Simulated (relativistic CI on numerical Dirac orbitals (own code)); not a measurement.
# Electric-dipole transitions in Ts⁷⁸⁺

These numbers are calculated, not measured: Dirac-Coulomb-Breit CI, orbitals from a KLI potential per configuration, QED by a radiative potential, unscaled Slater integrals (own radial code, finite nucleus).

Configurations in the expansion (outside the closed core [Ar] 3d10): 4s2 4p6 4d3, 4s2 4p6 4d2 4f, 4s2 4p5 4d4, 4s2 4p5 4d3 4f, 4s 4p6 4d4, 4s 4p6 4d3 4f, 4s2 4p6 4d 4f 5s, 4s2 4p6 4d2 5s, 4s2 4p6 4d2 5p, 4s2 4p5 4d3 5s, 4s2 4p6 4d2 5d, 4s2 4p6 4d2 5f, 4s2 4p6 4d 5s 5p, 4s2 4p6 4d2 5g, 4s2 4p5 4d3 5p, 4s 4p6 4d2 4f 5s, 4p6 4d4 4f, 4s2 4p6 4d2 6s, 4s 4p6 4d3 5s, 4s2 4p6 4d2 6p, 4s2 4p6 4d2 6f, 4s2 4p6 4d2 7p, 4s2 4p6 4d 4f2, 4s2 4p6 4f3, 4s2 4p5 4d 4f3, 4s 4p6 4d 4f3, 4s2 4p6 4f2 5s, 4s2 4p6 4d 5s2, 4s2 4p6 4f 5s2, 4s2 4p5 4d 4f 5s2, 4s 4p6 4d 4f 5s2, 4s2 4p6 4d 5p2, 4s2 4p6 4f 5p2, 4s2 4p5 4d 4f 5p2, 4s 4p6 4d 4f 5p2, 4s2 4p6 5s 5p2. Double excitations out of closed p, d and f shells are left out; levels of such configurations are missing from the list, as are those of other unlisted configurations, and high levels can miss mixing partners. These lack a partner that the ground configuration has and come out too high: 4s2 4p6 4d2 5p, 4s2 4p5 4d3 5s, 4s2 4p6 4d2 5d, 4s2 4p6 4d2 5f, 4s2 4p6 4d2 5g.

```tsv
λ vac (Å)	Lower	Upper	A (s⁻¹)	log gf	S velocity/length
19.354	4s2 4p6 4d3 2D_3/2 [1]	4s2 4p6 4d2 4f 2F°_5/2 [41]	1.53e+13	0.71	0.90
19.396	4s2 4p6 4d3 4F_5/2 [2]	4s2 4p6 4d2 4f 4G°_5/2 [110]	9.26e+12	0.50	0.89
19.401	4s2 4p6 4d3 4F_5/2 [2]	4s2 4p6 4d2 4f 4G°_7/2 [109]	4.51e+12	0.31	0.90
19.416	4s2 4p6 4d3 4P_3/2 [3]	4s2 4p6 4d2 4f 4D°_3/2 [112]	8.93e+12	0.31	0.90
19.518	4s2 4p6 4d3 4P_3/2 [3]	4s2 4p6 4d2 4f 4G°_5/2 [110]	5.68e+12	0.29	0.89
19.530	4s2 4p6 4d3 2D_3/2 [1]	4s2 4p6 4d2 4f 2D°_3/2 [40]	1.32e+13	0.48	0.90
19.534	4s2 4p6 4d3 2H_9/2 [4]	4s2 4p6 4d2 4f 2H°_9/2 [111]	6.82e+12	0.59	0.86
19.561	4s2 4p6 4d3 2G_7/2 [5]	4s2 4p6 4d2 4f 2H°_9/2 [111]	7.98e+12	0.66	0.90
19.656	4s2 4p6 4d3 2G_7/2 [5]	4s2 4p6 4d2 4f 4G°_7/2 [109]	6.49e+12	0.48	0.87
19.722	4s2 4p6 4d3 4F_7/2 [9]	4s2 4p6 4d2 4f 2F°_7/2 [218]	4.82e+12	0.35	0.90
19.754	4s2 4p6 4d3 2D_5/2 [7]	4s2 4p6 4d2 4f 2P°_3/2 [119]	1.09e+13	0.41	0.91
19.796	4s2 4p6 4d3 2H_9/2 [4]	4s2 4p6 4d2 4f 2I°_11/2 [108]	1.07e+13	0.88	0.94
19.815	4s2 4p6 4d3 2D_5/2 [7]	4s2 4p6 4d2 4f 4P°_5/2 [118]	7.67e+12	0.43	0.86
19.850	4s2 4p6 4d3 4F_7/2 [9]	4s2 4p6 4d2 4f 4G°_9/2 [216]	3.94e+12	0.37	0.90
19.984	4s2 4p6 4d3 4F_9/2 [10]	4s2 4p6 4d2 4f 4G°_9/2 [216]	6.06e+12	0.56	0.87
20.047	4s2 4p6 4d3 4F_9/2 [10]	4s2 4p6 4d2 4f 2H°_11/2 [215]	4.22e+12	0.48	0.94
20.063	4s2 4p6 4d3 2D_5/2 [7]	4s2 4p6 4d2 4f 2G°_7/2 [114]	6.27e+12	0.48	0.92
20.086	4s2 4p6 4d3 4F_5/2 [2]	4s2 4p6 4d2 4f 4D°_3/2 [105]	6.51e+12	0.20	0.88
20.166	4s2 4p6 4d3 4F_5/2 [2]	4s2 4p6 4d2 4f 2F°_7/2 [103]	2.81e+12	0.14	0.91
20.273	4s2 4p6 4d3 2H_11/2 [14]	4s2 4p6 4d2 4f 2H°_11/2 [215]	5.85e+12	0.64	0.86
20.304	4s2 4p6 4d3 2F_7/2 [15]	4s2 4p6 4d2 4f 2H°_9/2 [217]	7.03e+12	0.64	0.91
20.334	4s2 4p6 4d3 2G_7/2 [5]	4s2 4p6 4d2 4f 2F°_5/2 [106]	5.25e+12	0.29	0.88
20.360	4s2 4p5 4d4 2H°_11/2 [23]	4s2 4p5 4d3 4f 2I_13/2 [322]	7.22e+12	0.80	0.92
20.380	4s2 4p6 4d3 2H_9/2 [4]	4s2 4p6 4d2 4f 2G°_9/2 [104]	4.47e+12	0.44	0.87
20.410	4s2 4p5 4d4 2P°_3/2 [8]	4s2 4p5 4d3 4f 2D_5/2 [167]	6.24e+12	0.37	0.97
20.413	4s2 4p6 4d3 2H_9/2 [4]	4s2 4p6 4d2 4f 2F°_7/2 [103]	3.46e+12	0.24	0.89
20.435	4s2 4p6 4d3 2H_11/2 [14]	4s2 4p6 4d2 4f 2I°_13/2 [212]	5.90e+12	0.71	0.97
20.461	4s2 4p6 4d2 4f 4I°_9/2 [34]	4s2 4p6 4d 4f2 4K_11/2 [369]	8.53e+12	0.81	0.80
21.049	4s2 4p6 4d3 2H_11/2 [14]	4s2 4p5 4d4 2G°_9/2 [198]	6.50e+12	0.64	0.89
21.136	4s2 4p6 4d3 4F_9/2 [10]	4s2 4p5 4d4 4D°_7/2 [191]	5.60e+12	0.48	0.85
```

Terms are leading LS components. Brackets give the number of a level in order of energy, since labels repeat. The list gives strong lines, with weight on those to low levels, among the lowest 400 of 9541 levels, so that lines to higher ones, which can be the strongest, are missing. Levels whose partners in the same complex of configurations lie outside the list can be far off, and so can their lines. Rates are taken at the computed energies, electric ones in the length gauge. A velocity-to-length ratio far from 1 marks an uncertain rate.

At this charge energies of transitions that change n are usually good to better than 1 %, and those within a shell (Δn = 0) to a few per cent.

LS names give the leading component of a level, which can be under half, so a name can repeat, a term be missing and a line seem to break the LS rules.

Time and hardware: the calculation behind this needed 13 s on one thread of Arm Neoverse V1. The host was shared with other jobs, which can slow a run.
